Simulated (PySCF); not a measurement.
C2H9AlFN, neutral, multiplicity 1.

```xyz
14

Al     1.0240     0.6768     0.2739
H      2.1088    -0.1483     1.1131
H      1.3209     1.1884    -1.2130
F      0.0235     1.6894     1.1976
C      0.1446    -1.8249    -0.9645
N     -0.3701    -0.7831    -0.0734
C     -1.6273    -0.1855    -0.5361
H     -0.5895    -2.6327    -1.1175
H      0.3874    -1.3746    -1.9375
H      1.0667    -2.2453    -0.5394
H     -0.5265    -1.1924     0.8504
H     -2.4182    -0.9431    -0.6610
H     -1.4478     0.3082    -1.5021
H     -1.9391     0.5802     0.1856
```
Charge 0, spin multiplicity 1.

The structure is a stationary point at PBE0-D3(BJ)/def2-SVP.

Computed with PBE/pcSseg-1 (PySCF). Non-relativistic, no solvent.

Question: Give the absolute GIAO shielding of each atom: isotropic value and principal components (ppm). (Estimate from the structure and the level; the computed values follow.)

Answer: 
```csv
atom,σ(iso),σ11,σ22,σ33,span
Al1,425.5,374.0,422.1,480.5,106.6
H2,27.0,23.9,25.2,32.0,8.2
H3,27.3,24.4,25.7,31.7,7.3
F4,359.0,295.9,382.7,398.4,102.4
C5,144.7,123.6,126.7,183.8,60.2
N6,210.5,193.5,200.0,237.9,44.3
C7,141.6,120.5,125.4,178.8,58.2
H8,29.0,25.1,26.6,35.3,10.2
H9,28.9,25.2,27.3,34.2,9.0
H10,28.4,24.0,26.5,34.7,10.7
H11,29.7,23.1,27.4,38.8,15.7
H12,29.0,25.0,26.7,35.3,10.3
H13,29.0,25.8,27.0,34.4,8.6
H14,27.7,22.4,27.7,33.1,10.7
```
